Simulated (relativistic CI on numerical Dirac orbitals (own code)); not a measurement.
Slater and spin-orbit integrals, Fl87+

These numbers are calculated, not measured: Dirac-Coulomb-Breit CI, orbitals from a KLI potential per configuration, QED by a radiative potential, unscaled Slater integrals (own radial code, finite nucleus).

Slater integrals F^k, G^k are unscaled and averaged over j, outside the closed core [Ne]; ζ comes from projecting the Hamiltonian with its Breit term on Σ l·s of the shell.

- 3s2 3p6 3d9: ζ(3d) = 1.6664e+06 cm⁻¹; <r>(3d) = 0.1017, <r^2>(3d) = 0.012 (bohr units).
- 3s2 3p5 3d10: ζ(3p) = 1.6423e+07 cm⁻¹; <r>(3p) = 0.1081, <r^2>(3p) = 0.0138 (bohr units).
- 3s2 3p6 3d8 4s: F^2(3d,3d) = 1.0025e+06, F^4(3d,3d) = 646540, ζ(3d) = 1.6801e+06, G^2(3d,4s) = 130360 cm⁻¹; <r>(3d) = 0.1013, <r^2>(3d) = 0.01192, <r>(4s) = 0.1999, <r^2>(4s) = 0.04534 (bohr units).

Give the Racah parameters of the d shell in 3s2 3p6 3d8 4s.

B = F²/49 − 5F⁴/441 = 13130 cm⁻¹ and C = 35F⁴/441 = 51313 cm⁻¹.

Averages of the first 10 configurations, taken without configuration mixing, which lowers the lowest level and can move excited configurations by several eV; other configurations of the list can lie among them:

```
  Configuration  Parity  States  Average energy above the lowest level (eV)
    3s2 3p6 3d9    even      10                                       208.1
   3s2 3p5 3d10     odd       6                                      2231.8
    3s 3p6 3d10    even       2                                      4745.5
 3s2 3p6 3d8 4s    even      90                                      4546.8
 3s2 3p6 3d8 4p     odd     270                                      5499.4
 3s2 3p6 3d8 4d    even     450                                      6271.8
3s2 3p4 3d10 4s    even      30                                      8582.3
 3s2 3p5 3d9 4s     odd     120                                      6557.3
 3s2 3p6 3d8 4f     odd     630                                      6662.6
3s2 3p6 3d7 4s2    even     120                                      8943.5
```

Time and hardware: the calculation behind this took 1.1 s on one thread (processor not recorded).
